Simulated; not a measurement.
Excited configurations of neutral hassium: one electron is placed in a higher orbital outside [Rn] 5f14 6d5 7s2. The ground configuration is [Rn] 5f14 6d6 7s2. Calculated with a radial shooting solver on a logarithmic mesh with Libxc functionals: Dirac Kohn-Sham, PBE, spin-unpolarised, spherical densities, point nucleus; open shells fill j = l - 1/2 first. Excitation = E - E(ground); binding = E(ion) - E, where the ion is the core of charge +1; n* = 1/sqrt(2 binding) in atomic units, and the quantum defect is n - n*.

6f5/2: excitation (eV) 7.443; binding (eV) 0.915; n* 3.855; quantum defect 2.145; eigenvalue (eV) -0.432; <r> (bohr) 17.16
7p1/2: excitation (eV) 2.212; binding (eV) 6.146; n* 1.488; quantum defect 5.512; eigenvalue (eV) -3.187; <r> (bohr) 3.584
7d3/2: excitation (eV) 6.766; binding (eV) 1.592; n* 2.924; quantum defect 4.076; eigenvalue (eV) -0.720; <r> (bohr) 10.34
7f5/2: excitation (eV) 7.722; binding (eV) 0.636; n* 4.625; quantum defect 2.375; eigenvalue (eV) -0.366; <r> (bohr) 28.93

The Delta-SCF ionisation energy is 8.358 eV (NIST Atomic Spectra Database: 7.6 eV, semi-empirical). Self-interaction in the functional shifts the binding energies and quantum defects, so they are the method's values and not measured ones. Spin polarisation and multiplet splitting are left out, so open shells lie too high by an amount that depends on their filling.

Beside tabulated values, note that spin-unpolarised runs miss the spin-polarisation part of the exchange energy of open shells.

Timing: 6 timed runs behind this took 0.23 to 0.32 s of wall time each (median 0.24 s), on one thread (processor not recorded).
